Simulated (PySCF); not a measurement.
Geometry:
```json
{"atom": "In1", "x (Å)": "1.294", "y (Å)": "0.384", "z (Å)": "1.028"}
{"atom": "C2", "x (Å)": "0.923", "y (Å)": "-0.008", "z (Å)": "3.118"}
{"atom": "H3", "x (Å)": "-0.089", "y (Å)": "0.335", "z (Å)": "3.376"}
{"atom": "H4", "x (Å)": "1.648", "y (Å)": "0.512", "z (Å)": "3.759"}
{"atom": "H5", "x (Å)": "0.998", "y (Å)": "-1.087", "z (Å)": "3.328"}
{"atom": "C6", "x (Å)": "3.073", "y (Å)": "0.250", "z (Å)": "-0.188"}
{"atom": "H7", "x (Å)": "3.134", "y (Å)": "1.125", "z (Å)": "-0.851"}
{"atom": "H8", "x (Å)": "3.011", "y (Å)": "-0.654", "z (Å)": "-0.813"}
{"atom": "H9", "x (Å)": "3.985", "y (Å)": "0.196", "z (Å)": "0.421"}
{"atom": "O10", "x (Å)": "-0.259", "y (Å)": "1.492", "z (Å)": "0.231"}
{"atom": "C11", "x (Å)": "-0.972", "y (Å)": "0.907", "z (Å)": "-0.806"}
{"atom": "C12", "x (Å)": "-0.162", "y (Å)": "0.900", "z (Å)": "-2.109"}
{"atom": "C13", "x (Å)": "-2.273", "y (Å)": "1.682", "z (Å)": "-1.000"}
{"atom": "C14", "x (Å)": "-1.334", "y (Å)": "-0.536", "z (Å)": "-0.417"}
{"atom": "O15", "x (Å)": "-0.147", "y (Å)": "-1.210", "z (Å)": "-0.019"}
{"atom": "C16", "x (Å)": "-0.348", "y (Å)": "-2.515", "z (Å)": "0.457"}
{"atom": "H17", "x (Å)": "0.160", "y (Å)": "1.927", "z (Å)": "-2.333"}
{"atom": "H18", "x (Å)": "0.738", "y (Å)": "0.274", "z (Å)": "-2.010"}
{"atom": "H19", "x (Å)": "-0.749", "y (Å)": "0.521", "z (Å)": "-2.962"}
{"atom": "H20", "x (Å)": "-2.032", "y (Å)": "2.715", "z (Å)": "-1.289"}
{"atom": "H21", "x (Å)": "-2.829", "y (Å)": "1.719", "z (Å)": "-0.052"}
{"atom": "H22", "x (Å)": "-2.914", "y (Å)": "1.240", "z (Å)": "-1.780"}
{"atom": "H23", "x (Å)": "-1.796", "y (Å)": "-1.088", "z (Å)": "-1.256"}
{"atom": "H24", "x (Å)": "-2.041", "y (Å)": "-0.521", "z (Å)": "0.434"}
{"atom": "H25", "x (Å)": "0.632", "y (Å)": "-2.931", "z (Å)": "0.730"}
{"atom": "H26", "x (Å)": "-0.799", "y (Å)": "-3.151", "z (Å)": "-0.323"}
{"atom": "H27", "x (Å)": "-1.004", "y (Å)": "-2.522", "z (Å)": "1.346"}
```

Geometry: PBE0-D3(BJ)/def2-SVP; GIAO shifts from PySCF 2.14.0 with density-fitted response routines, gas phase, scalar relativity only through the core potential, averaged over equivalent atoms.

At KT2/pcSseg-1 (def2-TZVP on In) (288 basis functions):
| atoms | δ (ppm) |
| --- | --- |
| C14 | 86.2 |
| C11 | 74.6 |
| C16 | 59.4 |
| C12/C13 | 29.9 |
| C2/C6 | -4.6 |
| H25/H26/H27 | 3.51 |
| H23/H24 | 3.00 |
| H17/H18/H19/H20/H21/H22 | 1.19 |
| H3/H4/H5/H7/H8/H9 | 0.01 |
| O10 | 128.5 |
| O15 | 37.8 |

Referencing at the same level of theory: TMS for ¹³C (σref 183.22), ¹H (σref 31.18); ¹⁷O (σref 330.66) against H2O.

**Question.** Predict the values at PBE0/pcSseg-1 (def2-TZVP on In) on the same geometry.

**Answer.** 
```json
{"atoms": "C14", "δ at PBE0/pcSseg-1 (def2-TZVP on In)": "86.1", "change": "-0.1"}
{"atoms": "C11", "δ at PBE0/pcSseg-1 (def2-TZVP on In)": "71.4", "change": "-3.2"}
{"atoms": "C16", "δ at PBE0/pcSseg-1 (def2-TZVP on In)": "58.6", "change": "-0.8"}
{"atoms": "C12/C13", "δ at PBE0/pcSseg-1 (def2-TZVP on In)": "30.4", "change": "+0.5"}
{"atoms": "C2/C6", "δ at PBE0/pcSseg-1 (def2-TZVP on In)": "-7.8", "change": "-3.2"}
{"atoms": "H25/H26/H27", "δ at PBE0/pcSseg-1 (def2-TZVP on In)": "3.38", "change": "-0.13"}
{"atoms": "H23/H24", "δ at PBE0/pcSseg-1 (def2-TZVP on In)": "2.90", "change": "-0.10"}
{"atoms": "H17/H18/H19/H20/H21/H22", "δ at PBE0/pcSseg-1 (def2-TZVP on In)": "1.13", "change": "-0.06"}
{"atoms": "H3/H4/H5/H7/H8/H9", "δ at PBE0/pcSseg-1 (def2-TZVP on In)": "-0.10", "change": "-0.11"}
{"atoms": "O10", "δ at PBE0/pcSseg-1 (def2-TZVP on In)": "99.4", "change": "-29.1"}
{"atoms": "O15", "δ at PBE0/pcSseg-1 (def2-TZVP on In)": "25.1", "change": "-12.7"}
```

Scale: TMS for ¹³C (184.41 ppm) and ¹H (31.27 ppm); H2O for ¹⁷O (334.56 ppm) (reference shieldings calculated alike).

The largest change is at O10 (oxygen bonded to C, In). Cost: 288 basis functions. The order of the carbon signals is the same at both levels.

In is described by an effective core potential, so it has no shielding of its own here; spin–orbit effects on the atoms bonded to it, which can be large, are absent, and the values of these neighbours are rough. Experimental scales use liquid or dissolved standards, which lie at an offset from isolated H2O (liquid H2O: subtract about 36 ppm).

Wall times with 27 atoms in the input: PBE0/pcSseg-1 In:def2-TZVP NMR shielding, 67 s; KT2/pcSseg-1 In:def2-TZVP NMR shielding, 68 s. They ran on 2 threads of Intel Xeon Platinum 8488C. Each time covers all that its run computed. The hosts were shared with other jobs.
